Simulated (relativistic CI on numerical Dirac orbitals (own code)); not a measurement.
Electric-dipole lines of Rg XCVIII

Computed by Dirac-Coulomb-Breit CI, KLI orbitals optimised for each configuration, a model potential for QED, unscaled Slater integrals (own radial code, finite nucleus).

Configurations in the expansion (outside the closed core [Ne]): 3s²3p², 3s²3p3d, 3s3p³, 3s²3d², 3p⁴, 3s3p²3d, 3p²3d², 3s3p3d², 3p³3d, 3s²3d4s, 3s²3p4s, 3s²3d4p, 3s²3p4p, 3s3p3d4s, 3s²3p4d, 3p³4s, 3s²3p4f, 3s3p3d4p, 3s3p²4s, 3p³4p, 3p²3d4s, 3s3p²4p, 3s²4s², 3p²3d4p, 3s3p²4d, 3s²3p5s, 3s3p²4f, 3s²4s4p, 3s²3p5p, 3s²3p5d, 3s²4p², 3s²3p5f, 3s²3p5g, 3s3p4s², 3s3p4s4p, 3s²3p6s. Levels of other configurations are missing.

| λ vac (Å) | Lower | Upper | A (s⁻¹) | log gf | S velocity/length |
| --- | --- | --- | --- | --- | --- |
| 1.6391 | 3s²3p² ³P1 [2] | 3s²3p4d ³P°2 [233] | 5.27e+14 | 0.03 | 0.98 |
| 1.6407 | 3s3p³ ³P°2 [4] | 3s3p²4d ³D3 [280] | 6.26e+14 | 0.25 | 0.98 |
| 1.6433 | 3s²3p² ¹D2 [3] | 3s²3p4d ³F°3 [232] | 6.59e+14 | 0.27 | 0.99 |
| 1.7025 | 3s²3p3d ³F°2 [6] | 3s²3p4f ³G3 [241] | 1.33e+15 | 0.61 | 1.00 |
| 1.7050 | 3s3p²3d ³D1 [8] | 3s3p²4f ³F°2 [290] | 1.26e+15 | 0.44 | 0.98 |
| 1.7073 | 3s3p²3d ³D2 [9] | 3s3p²4f ³F°3 [291] | 1.39e+15 | 0.63 | 0.98 |
| 1.8168 | 3s²3p3d ³P°2 [10] | 3s²3p4f ³D3 [262] | 1.02e+15 | 0.55 | 0.99 |
| 1.8171 | 3s²3p3d ³F°3 [11] | 3s²3p4f ³G4 [265] | 1.36e+15 | 0.78 | 1.00 |
| 1.8178 | 3s3p²3d ³D3 [12] | 3s3p²4f ³F°4 [292] | 1.39e+15 | 0.79 | 0.99 |
| 1.8224 | 3s3p²3d ³D2 [13] | 3s3p²4f ³F°3 [293] | 1.33e+15 | 0.67 | 0.98 |
| 3.7605 | 3s²3p² ³P0 [1] | 3s²3p3d ³D°1 [7] | 3.03e+14 | 0.29 | 1.02 |
| 3.7644 | 3s²3p² ³P1 [2] | 3s²3p3d ³P°1 [24] | 2.65e+14 | 0.23 | 1.01 |
| 3.7659 | 3s²3p3d ³P°2 [10] | 3s²3d² ³P2 [76] | 1.99e+14 | 0.33 | 1.00 |
| 3.7659 | 3s3p²3d ³D2 [9] | 3s3p3d² ³D°2 [57] | 2.60e+14 | 0.44 | 0.98 |
| 3.7726 | 3s3p³ ¹P°1 [5] | 3s3p²3d ³D1 [40] | 2.93e+14 | 0.27 | 1.01 |
| 3.7753 | 3s²3p² ¹D2 [3] | 3s3p³ ¹D°2 [25] | 2.54e+14 | 0.43 | 1.01 |
| 3.7766 | 3s²3p3d ³F°3 [11] | 3s²3d² ¹G4 [75] | 2.20e+14 | 0.63 | 1.01 |
| 3.7804 | 3s3p²3d ³D3 [12] | 3s3p3d² ³F°4 [96] | 2.29e+14 | 0.65 | 0.99 |
| 3.7822 | 3s3p³ ³P°2 [4] | 3s3p²3d ³D2 [38] | 1.57e+14 | 0.23 | 1.02 |
| 3.7866 | 3s3p²3d ³D2 [13] | 3s3p3d² ³G°3 [98] | 1.74e+14 | 0.42 | 0.99 |
| 3.7882 | 3s²3p3d ³F°3 [11] | 3s²3d² ³F3 [74] | 1.76e+14 | 0.42 | 1.01 |
| 3.7937 | 3s3p²3d ³D3 [12] | 3s3p3d² ³F°3 [95] | 1.63e+14 | 0.39 | 0.99 |
| 3.8064 | 3s²3p² ¹D2 [3] | 3s²3p3d ³F°3 [22] | 1.29e+14 | 0.29 | 1.02 |
| 3.8125 | 3s3p³ ³P°2 [4] | 3s3p²3d ¹F3 [34] | 8.52e+13 | 0.11 | 1.02 |
| 3.8207 | 3s²3p3d ³D°1 [7] | 3s²3d² ³F2 [42] | 3.44e+14 | 0.58 | 1.01 |
| 3.8393 | 3s²3p² ¹D2 [3] | 3s3p³ ³P°1 [21] | 1.57e+14 | 0.02 | 1.00 |
| 3.8414 | 3s²3p3d ³F°2 [6] | 3s3p²3d ³F3 [36] | 1.00e+14 | 0.19 | 1.01 |
| 3.8435 | 3s3p²3d ³D2 [9] | 3p³3d ³F°3 [53] | 1.57e+14 | 0.39 | 1.00 |
| 3.8475 | 3s²3p3d ³F°3 [22] | 3s3p²3d ³F3 [137] | 2.01e+14 | 0.50 | 1.00 |
| 3.8875 | 3s²3d² ³F2 [42] | 3s3p3d² ³G°3 [161] | 3.57e+14 | 0.75 | 1.03 |

Terms are leading LS components. Brackets give the number of a level in order of energy, since labels repeat. The list gives strong lines, with weight on those to low levels, among the lowest 400 of 1096 levels, so that lines to higher ones, which can be the strongest, are missing. Levels whose partners in the same complex of configurations lie outside the list can be far off, and so can their lines. Rates are taken at the computed energies, electric ones in the length gauge. A velocity-to-length ratio far from 1 marks an uncertain rate.

At this charge energies of transitions that change n are usually good to better than 1 %, and those within a shell (Δn = 0) to a few per cent.

LS names give the leading component of a level, which can be under half, so a name can repeat, a term be missing and a line seem to break the LS rules.

Cost: the calculation behind this took 2.4 s (wall time) on one thread (processor not recorded).
